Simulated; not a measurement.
As(NMe2)3 (C6H18AsN3), 28 atoms. Hardware: 6 threads of Intel Xeon on a shared host.

Correlated methods freeze 18 core orbitals; core or outer-core shells of As are correlated, in sets that lack core-valence functions.

(1) How many basis functions does each of these runs have, and roughly what does it cost? HF/STO-3G, charge 0 singlet, energy; PBE-D4/def2-TZVP, charge 0 singlet, energy, from earlier orbitals; r2SCAN-D4/def2-TZVP, charge 0 singlet, energy, from earlier orbitals; PBE0-D4/def2-TZVP, charge 0 triplet at the geometry of the charge 0 singlet, energy; r2SCAN-D4/def2-TZVP, charge 0 triplet at the geometry of the charge 0 singlet, energy, from earlier orbitals; MP2/def2-SVP, charge 0 singlet, energy, from earlier orbitals; PBE-D4/def2-TZVP, charge 1 doublet at the geometry of the charge 0 singlet, energy, from earlier orbitals; B2PLYP/def2-TZVP, charge 0 singlet, energy, from earlier orbitals; PBE0-D4/def2-SVP, charge 0 singlet, energy, from earlier orbitals; PBE0-D4/def2-TZVP, charge 0 singlet, energy, from earlier orbitals; PBE0-D4/def2-TZVP, charge 1 doublet at the geometry of the charge 0 singlet, energy; revPBE-D4/def2-TZVP, charge 1 doublet at the geometry of the charge 0 singlet, energy, from earlier orbitals.

## Answers

(1) Other jobs shared the machine, so times can vary by a factor of up to 3. A dash marks memory too small to be measured apart from the calling script's.

```csv
run,functions,fitting or Cholesky vectors,wall time,peak host memory (GiB)
"HF/STO-3G, charge 0 singlet, energy",81,1090,1.5 s,–
"PBE0-D4/def2-SVP, charge 0 singlet, energy, from earlier orbitals",248,2921,11 s,1.5
"PBE-D4/def2-TZVP, charge 0 singlet, energy, from earlier orbitals",435,2710,13 s,1.1
"MP2/def2-SVP, charge 0 singlet, energy, from earlier orbitals",248,2560,14 s,0.94
"r2SCAN-D4/def2-TZVP, charge 0 singlet, energy, from earlier orbitals",435,2710,22 s,1.2
"revPBE-D4/def2-TZVP, charge 1 doublet at the geometry of the charge 0 singlet, energy, from earlier orbitals",435,2710,27 s,1.3
"PBE0-D4/def2-TZVP, charge 0 singlet, energy, from earlier orbitals",435,2760,30 s,2.3
"PBE-D4/def2-TZVP, charge 1 doublet at the geometry of the charge 0 singlet, energy, from earlier orbitals",435,2710,32 s,1.3
"B2PLYP/def2-TZVP, charge 0 singlet, energy, from earlier orbitals",435,3009,51 s,2.7
"PBE0-D4/def2-TZVP, charge 0 triplet at the geometry of the charge 0 singlet, energy",435,3009,95 s,3.2
"PBE0-D4/def2-TZVP, charge 1 doublet at the geometry of the charge 0 singlet, energy",435,3009,1.9 min,3.2
"r2SCAN-D4/def2-TZVP, charge 0 triplet at the geometry of the charge 0 singlet, energy, from earlier orbitals",435,2710,2 min,3.3
```
